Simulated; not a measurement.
MoN(OH)3 (MoNO3H3). Total charge 0; singlet. Geometry B3LYP-D4/def2-SVP, basis def2-TZVP.

```tsv
run	HOMO (eV)	LUMO (eV)
A	-8.60	-1.58
B	-8.35	-1.84
C	-6.90	-2.30
D	-10.99	0.59
E	-7.94	-2.02
F	-11.38	0.70
```

In the def2 sets Mo takes a core potential; there is no spin–orbit coupling. LC-ωPBE has ω = 0.4 bohr⁻¹. B3LYP takes the VWN-RPA correlation.

Task: The runs used B3LYP, BLYP, LC-ωPBE, PBE0, r2SCANh, ωB97M-V. Estimate which is which.

Result: A PBE0 (25 % exact exchange); B B3LYP (20 % exact exchange); C BLYP (0 % exact exchange); D ωB97M-V (range-separated); E r2SCANh (10 % exact exchange); F LC-ωPBE (range-separated). Exact exchange lowers occupied and raises empty levels; among semilocal functionals meta-GGAs tend to open the gap a little, and such runs are hard to tell apart. The gap grows from 4.60 eV (BLYP) to 12.08 eV (LC-ωPBE). The restricted singlet is unstable towards broken spin symmetry in Hartree–Fock (as tested in another run); at PBE0-D4/def2-TZVP, B3LYP-D4/def2-TZVP, BLYP-D4/def2-TZVP, ωB97M-V/def2-TZVP and others this wasn't settled.

Timing: 6 timed runs behind this (inputs of 8 atoms) took 1.9 to 7.5 s of wall time each (median 2.1 s), on 4 threads of Arm Neoverse V2. Of these: BLYP-D4/def2-TZVP single point, 1.9 s; wB97M-V/def2-TZVP single point, 7.5 s. Each time covers all that its run computed. The hosts were shared, and the program was a development build.
